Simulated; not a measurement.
Isoelectronic series with 36 electrons, all held in the configuration [Kr], which need not be the ground one along the series. Calculated with a radial shooting solver on a logarithmic mesh with Libxc functionals: scalar-relativistic Kohn-Sham, PBE, spin-polarised, spherical densities, point nucleus. Total energies (hartree) and mean radii <r> (bohr):

| ion | E (hartree) | 4p | 4s | 3d | 3p |
|---|---|---|---|---|---|
| Kr | -2790.26526 | 1.946 | 1.572 | 0.5559 | 0.5406 |
| Ru8+ | -4514.59550 | 1.031 | 0.9650 | 0.3822 | 0.4020 |
| Te16+ | -6699.93051 | 0.7351 | 0.7066 | 0.2931 | 0.3177 |
| Nd24+ | -9365.8189 | 0.5747 | 0.5577 | 0.2380 | 0.2616 |
| Er32+ | -12539.2937 | 0.4720 | 0.4591 | 0.2003 | 0.2216 |
| Os40+ | -16256.1555 | 0.3999 | 0.3882 | 0.1728 | 0.1916 |
| Po48+ | -20564.1017 | 0.3462 | 0.3342 | 0.1518 | 0.1681 |
| U56+ | -25528.2645 | 0.3044 | 0.2912 | 0.1352 | 0.1493 |
| Fm64+ | -31241.4197 | 0.2710 | 0.2558 | 0.1217 | 0.1338 |
| Hs72+ | -37844.7333 | 0.2435 | 0.2256 | 0.1105 | 0.1208 |
| Lv80+ | -45576.7233 | 0.2204 | 0.1989 | 0.1011 | 0.1097 |

Time and hardware: 11 timed runs behind this took 0.23 to 0.27 s of wall time each (median 0.24 s), on one thread (processor not recorded).
